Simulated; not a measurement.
The numbers below are computed, except where a source is named.
Rn II, 85 electrons, occupied as [Hg] 6p5. Code: a radial shooting solver on a logarithmic mesh with Libxc functionals. Model: scalar-relativistic Kohn-Sham, PBE, spin-unpolarised, spherical densities, point nucleus. Some entries of the table are withheld. Estimate them.

orbital  occ.  eigenvalue (Ry)  <r^2> (bohr^2)  <r> (bohr)
1s          2        -7251.548       0.0003147     0.01503
2s          2        -1321.025        0.004747     0.06322
2p          6        -1119.739        0.004119     0.05800
3s          2        -324.5055         0.03045      0.1631
3p          6        -267.6161         0.03196      0.1660
3d         10        -213.2531             (1)      0.1506
4s          2        -77.89266          0.1434      0.3565
4p          6        -59.27515          0.1654      0.3817
4d         10        -38.86424          0.1832      0.3987
4f         14        -16.61894          0.1963      0.4071
5s          2        -15.51282          0.6608      0.7686
5p          6        -10.08318             (2)      0.8705
5d         10              (3)             (4)       1.075
6s          2         -2.26243           3.782       1.836
6p          5         -1.17199           6.243       2.348
7s          0         -0.41986           25.93       4.814

Answer. 
(1) 3d <r^2> (bohr^2): 0.02652
(2) 5p <r^2> (bohr^2): 0.8519
(3) 5d eigenvalue (Ry): -4.08914
(4) 5d <r^2> (bohr^2): 1.323

The run behind this took 0.24 s (wall time) on one thread (processor not recorded).
